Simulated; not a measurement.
Input (SVWN5/def2-TZVPD):

Input:
```yaml
crystal:
  periodic: [false, false, false]
  atoms:
    - {symbol: Mg, position_ang: [-0.00000000, -0.00000000, -1.83056583]}
    - {symbol: Mg, position_ang: [0.00000000, 0.00000000, 1.83056583]}
basis:
  gaussian:
    orbitals: def2-TZVPD
hamiltonian:
  xc: {name: SVWN5}
total_charge: 1
magnetization: {spin_polarized: true, initial_magnetization: 1}
```

End of the output:

```
integrals: 0.02 GiB planned
616 factors; their error is unknown
mean field: 0.16 GiB planned
mean field evaluation 1: about -10830.2656 eV, gradient 5.8e0 eV
mean field evaluation 2: about -10830.3095 eV, gradient 5.4e0 eV
mean field evaluation 4: about -10830.5235 eV, gradient 9.6e-2 eV
mean field evaluation 8: about -10830.5035 eV, gradient 3.6e-4 eV
mean field evaluation 16: about -10830.5035 eV, gradient 1.9e-6 eV
mean field -10830.50347130 eV, -398.0136613913 hartree, gradient 1.9e-6 eV, S^2 0.756524; 0 other end points of the search recorded, 0 dependent functions left out
reference -10830.50351589 eV, -398.0136630301 hartree; 12, 11 occupied and 58, 59 virtual orbitals, 616 factors
Total energy: -10830.50351589 eV, -398.0136630301 hartree
```

This state (charge 1, doublet) is run at the relaxed geometry of the species with charge 0 and multiplicity 1.
